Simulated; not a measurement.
Species: a nucleus of charge 86.8 with 84 electrons. Configuration: [Hg] 6p4. Calculated with a radial shooting solver on a logarithmic mesh with Libxc functionals: scalar-relativistic Kohn-Sham, PBEsol, spin-unpolarised, spherical densities, finite nucleus; Fermi nuclear charge, rms radius 5.6915 fm.

Radial electron density D(r) = 4 pi r^2 rho(r):

```
   r/bohr * D(r) (the largest magnitude, 166, reaches the edge; | marks zero)
0.0007783 |   *
 0.001046 |     *
 0.001407 |        *
 0.001892 |           *
 0.002564 |                 *
 0.003447 |                       *
 0.004634 |                              *
  0.00623 |                                    *
 0.008376 |                                       *
  0.01126 |                                       *
  0.01514 |                                    *
  0.02036 |                                   *
  0.02737 |                                         *
  0.03709 |                                                   *
  0.04987 |                                                      *
  0.06705 |                                              *
  0.09014 |                                            *
   0.1212 |                                                   *
   0.1629 |                                            *
   0.2191 |                              *
   0.2945 |                                   *
    0.396 |                              *
   0.5367 |              *
   0.7216 |          *
   0.9701 |       *
    1.304 |   *
    1.754 | *
    2.358 |*
     3.17 *
    4.262 *
     5.73 *
```

D(r) has 4 maxima, at r = 0.00960, 0.0460, 0.128, 0.322 bohr, and minima at 0.0189, 0.0812, 0.228 bohr, inside which lie 1.86, 10.89, 30.00 electrons.

Run time: the run behind this took 0.16 s on one thread (processor not recorded).
